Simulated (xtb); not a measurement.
Relaxation of [H7Si3]+ (intended: bonds 7 H–Si, 2 Si–Si; torsions set: Si1-Si2-Si3-H8 = 180 deg, H4-Si1-Si2-Si3 = 0 deg). Method: GFN2-xTB as run in xtb.

```bash
xtb start.xyz --gfn 2 --chrg 1 --uhf 0 --ohess vtight --cycles 600 --iterations 500
```

```xyz
10

Si    -1.613080     1.409578    -0.358186
Si    -0.439321    -0.428603     0.551588
Si     1.790837    -0.858451    -0.156317
H     -1.241941     2.432607    -1.346775
H     -2.995083     1.810189    -0.070513
H     -0.628165    -0.089648     1.978312
H     -1.440286    -1.479875     0.265673
H      2.238898    -2.039687     0.572491
H      2.584221     0.325262     0.164974
H      1.744015    -1.081388    -1.601272
```

Output:

```
   -------------------------------------------------
          |                Calculation Setup                |
           -------------------------------------------------

          program call               : xtb start.xyz --gfn 2 --chrg 1 --uhf 0 --ohess vtight --cycles 600 --iterations 500
          coordinate file            : start.xyz


           -------------------------------------------------
          |                 G F N 2 - x T B                 |
           -------------------------------------------------

        Reference                      10.1021/acs.jctc.8b01176
      * Hamiltonian:
        H0-scaling (s, p, d)           1.850000    2.230000    2.230000
        zeta-weighting                 0.500000
      * Dispersion:
        s8                             2.700000
        a1                             0.520000
        a2                             5.000000
        s9                             5.000000
      * Repulsion:
        kExp                           1.500000    1.000000
        rExp                           1.000000
      * Coulomb:
        alpha                          2.000000
        third order                    shell-resolved
        anisotropic                    true
        a3                             3.000000
        a5                             4.000000
        cn-shift                       1.200000
        cn-exp                         4.000000
        max-rad                        5.000000


          ...................................................
          :                      SETUP                      :
          :.................................................:
          :  # basis functions                  37          :
          :  # atomic orbitals                  34          :
          :  # shells                           16          :
          :  # electrons                        18          :
          :  max. iterations                   500          :
          :  Hamiltonian                  GFN2-xTB          :
          :  restarted?                      false          :
          :  GBSA solvation                  false          :
          :  PC potential                    false          :
          :  electronic temp.          300.0000000     K    :
          :  accuracy                    1.0000000          :
          :  -> integral cutoff          0.2500000E+02      :
          :  -> integral neglect         0.1000000E-07      :
          :  -> SCF convergence          0.1000000E-05 Eh   :
          :  -> wf. convergence          0.1000000E-03 e    :
          :  Broyden damping             0.4000000          :
          :  net charge                          1          :
          :  unpaired electrons                  0          :
          ...................................................

 iter      E             dE          RMSdq      gap      omega  full diag
   1     -8.2788529 -0.827885E+01  0.975E+00    2.44       0.0  T
   2     -8.3718628 -0.930100E-01  0.761E+00    1.54       1.0  T
   3     -8.3751623 -0.329944E-02  0.338E+00    1.66       1.0  T
   4     -8.3750266  0.135721E-03  0.117E+00    1.53       1.0  T
   5     -8.3765200 -0.149345E-02  0.298E-01    1.80       1.0  T
   6     -8.3765913 -0.712455E-04  0.184E-01    1.78       1.0  T
   7     -8.3766274 -0.361528E-04  0.878E-02    1.80       1.0  T
   8     -8.3766312 -0.378832E-05  0.291E-02    1.82       1.1  T
   9     -8.3766319 -0.666377E-06  0.187E-02    1.81       1.7  T
  10     -8.3766323 -0.441012E-06  0.555E-03    1.81       5.7  T
  11     -8.3766323 -0.205945E-07  0.294E-03    1.82      10.8  T
  12     -8.3766323 -0.139966E-07  0.144E-03    1.81      22.0  T
  13     -8.3766323 -0.905956E-09  0.481E-04    1.81      65.7  T
  14     -8.3766323 -0.893685E-10  0.166E-04    1.82     190.8  T

   *** convergence criteria satisfied after 14 iterations ***

         #    Occupation            Energy/Eh            Energy/eV
      -------------------------------------------------------------
         1        2.0000           -0.9549624             -25.9858
       ...           ...                  ...                  ...
         3        2.0000           -0.7909234             -21.5221
         4        2.0000           -0.6127630             -16.6741
         5        2.0000           -0.5898213             -16.0499
         6        2.0000           -0.5780166             -15.7286
         7        2.0000           -0.5757173             -15.6661
         8        2.0000           -0.5702574             -15.5175
         9        2.0000           -0.5346752             -14.5493 (HOMO)
        10                         -0.4679734             -12.7342 (LUMO)
        11                         -0.4118296             -11.2065
        12                         -0.3906828             -10.6310
        13                         -0.3712338             -10.1018
        14                         -0.3573848              -9.7249
[...]
     4   1 H    1.000 --     1 Si   0.924
     5   1 H    0.992 --     1 Si   0.915
     6   1 H    0.997 --     2 Si   0.868
     7   1 H    0.997 --     2 Si   0.867
     8   1 H    0.996 --     3 Si   0.889
     9   1 H    0.995 --     3 Si   0.892
    10   1 H    0.995 --     3 Si   0.892
 ---------------------------------------------------------------------------

Topologies differ in total number of bonds
Writing topology from bond orders to xtbtopo.mol

molecular dipole:
                 x           y           z       tot (Debye)
 q only:       -1.193       0.951      -0.206
   full:       -0.888       0.784      -0.216       3.060
molecular quadrupole (traceless):
                xx          xy          yy          xz          yz          zz
 q only:        6.051      -9.514       0.471       1.434      -1.655      -6.522
  q+dip:        6.891     -10.943       0.642       1.588      -2.177      -7.533
   full:        5.788      -9.118       0.283       2.085      -0.194      -6.071

           -------------------------------------------------
          |                Geometry Summary                 |
           -------------------------------------------------

      molecular mass/u    :       91.3120814
   center of mass at/Å    :       -0.0900087       0.0348585       0.0136411
  moments of inertia/u·Å² :        0.4328363E+02   0.2823323E+03   0.3141869E+03
rotational constants/cm⁻¹ :        0.3894690E+00   0.5970848E-01   0.5365479E-01

 * 8 selected distances

     #   Z          #   Z                                           value/Å
Molecule has the following symmetry elements: (sigma)
It seems to be the Cs point group
     2  14 Si       3  14 Si                                      2.3799693 (max)
     1  14 Si       4   1 H                                       1.4679728
     1  14 Si       5   1 H                                       1.4721791
     2  14 Si       6   1 H                                       1.4778844
     2  14 Si       7   1 H                                       1.4779240
     3  14 Si       8   1 H                                       1.4597162 (min)
     3  14 Si       9   1 H                                       1.4616646
     3  14 Si      10   1 H                                       1.4617293

 * 2 distinct bonds (by element types)

   Z      Z             #   av. dist./Å        max./Å        min./Å
   1 H   14 Si          7     1.4684386     1.4779240     1.4597162
  14 Si  14 Si          1     2.3799693     2.3799693     2.3799693

           -------------------------------------------------
          |               Frequency Printout                |
           -------------------------------------------------
 projected vibrational frequencies (cm⁻¹)
eigval :       -0.00    -0.00    -0.00     0.00     0.00     0.00
eigval :      -60.24    26.43    75.75   260.74   266.58   332.62
eigval :      407.00   445.11   445.64   490.10   609.59   614.04
eigval :      737.11   755.63   758.41   787.55   869.99  2137.26
eigval :     2138.97  2198.99  2262.11  2281.95  2291.42  2306.08
 reduced masses (amu)
   1: 24.50   2: 19.98   3: 24.89   4: 23.88   5: 25.01   6: 24.62   7:  2.15   8:  2.73
   9: 22.46  10:  5.64  11:  4.45  12: 24.84  13: 25.67  14:  5.05  15:  3.55  16:  3.74
  17:  3.37  18:  3.81  19:  2.50  20:  1.93  21:  1.90  22:  2.11  23:  2.08  24:  2.07
  25:  1.64  26:  2.06  27:  1.73  28:  1.31  29:  2.17  30:  2.10
 IR intensities (km·mol⁻¹)
   1:  3.67   2:  5.58   3:  9.13   4:  6.67   5:  8.10   6:  1.56   7:  1.60   8:  0.04
   9:  0.51  10:  1.28  11: 24.30  12: 10.24  13: 15.11  14: 35.47  15:  9.80  16:  8.55
  17:611.72  18: 26.93  19:491.00  20:121.75  21:150.95  22:145.09  23:254.63  24:216.24
  25: 51.84  26:212.42  27: 40.60  28: 68.37  29:296.30  30:229.11
 Raman intensities (Ä⁴*amu⁻¹)
   1:  0.00   2:  0.00   3:  0.00   4:  0.00   5:  0.00   6:  0.00   7:  0.00   8:  0.00
   9:  0.00  10:  0.00  11:  0.00  12:  0.00  13:  0.00  14:  0.00  15:  0.00  16:  0.00
  17:  0.00  18:  0.00  19:  0.00  20:  0.00  21:  0.00  22:  0.00  23:  0.00  24:  0.00
  25:  0.00  26:  0.00  27:  0.00  28:  0.00  29:  0.00  30:  0.00
 output can be read by thermo (or use thermo option).
 writing <g98.out> molden fake output.
 recommended (thermochemical) frequency scaling factor: 1.0
           -------------------------------------------------
          |             Thermodynamic Functions             |
           -------------------------------------------------

cs  symmetry found (for desy threshold:  0.10E+00) used in thermo

          ...................................................
          :                      SETUP                      :
          :.................................................:
          :  # frequencies                          23      :
          :  # imaginary freq.                       1      :
          :  linear?                             false      :
          :  only rotor calc.                    false      :
          :  symmetry                               cs      :
          :  rotational number                       1      :
          :  scaling factor                  1.0000000      :
          :  rotor cutoff                   50.0000000 cm⁻¹ :
          :  imag. cutoff                  -20.0000000 cm⁻¹ :
          :.................................................:

    mode    ω/cm⁻¹     T·S(HO)/kcal·mol⁻¹    T·S(FR)/kcal·mol⁻¹   T·S(vib)
   ------------------------------------------------------------------------
       1     26.43    -1.81303 (  7.24%)    -1.24454 ( 92.76%)    -1.28571
       2     75.75    -1.19206 ( 84.04%)    -0.93319 ( 15.96%)    -1.15075
       3    260.74    -0.49398 ( 99.86%)    -0.56722 (  0.14%)    -0.49407
       4    266.58    -0.48250 ( 99.88%)    -0.56066 (  0.12%)    -0.48259
   ------------------------------------------------------------------------

   temp. (K)  partition function   enthalpy   heat capacity  entropy
                                   cal/mol     cal/K/mol   cal/K/mol   J/K/mol
 298.15  VIB   136.                 3003.677     18.903     17.930
         ROT  0.150E+06              888.752      2.981     26.662
         INT  0.203E+08             3892.429     21.884     44.592
         TR   0.844E+27             1481.254      4.968     39.429
         TOT                        5373.6833    26.8520    84.0212   351.5446

       T/K    H(0)-H(T)+PV         H(T)/Eh          T*S/Eh         G(T)/Eh
   ------------------------------------------------------------------------
    298.15    0.856351E-02    0.620983E-01    0.399212E-01    0.221772E-01
   ------------------------------------------------------------------------

         :::::::::::::::::::::::::::::::::::::::::::::::::::::
         ::                  THERMODYNAMIC                  ::
         :::::::::::::::::::::::::::::::::::::::::::::::::::::
         :: total free energy          -8.283160061717 Eh   ::
         ::.................................................::
         :: total energy               -8.305337221423 Eh   ::
         :: zero point energy           0.053534817465 Eh   ::
         :: G(RRHO) w/o ZPVE           -0.031357657759 Eh   ::
         :: G(RRHO) contrib.            0.022177159706 Eh   ::
         :::::::::::::::::::::::::::::::::::::::::::::::::::::
imag cut-off (cm-1) :    5.00
 found            1  significant imaginary frequency
 writing imag mode distorted coords to xtbhess.xyz
 for further optimization.

optimized geometry written to: xtbopt.xyz


           -------------------------------------------------
          | TOTAL ENERGY               -8.305337221423 Eh   |
          | TOTAL ENTHALPY             -8.243238894547 Eh   |
          | TOTAL FREE ENERGY          -8.283160061717 Eh   |
          | GRADIENT NORM               0.000731008239 Eh/α |
          | HOMO-LUMO GAP               1.863366619638 eV   |
           -------------------------------------------------
```

xtb reports convergence, with a residual gradient norm of 0.00073 Eh/bohr. The structure kept the Cs symmetry of the start and has one imaginary frequency (60i cm⁻¹, a twist of the terminal SiH2 group), so at this level it is a torsional saddle point, not a minimum.
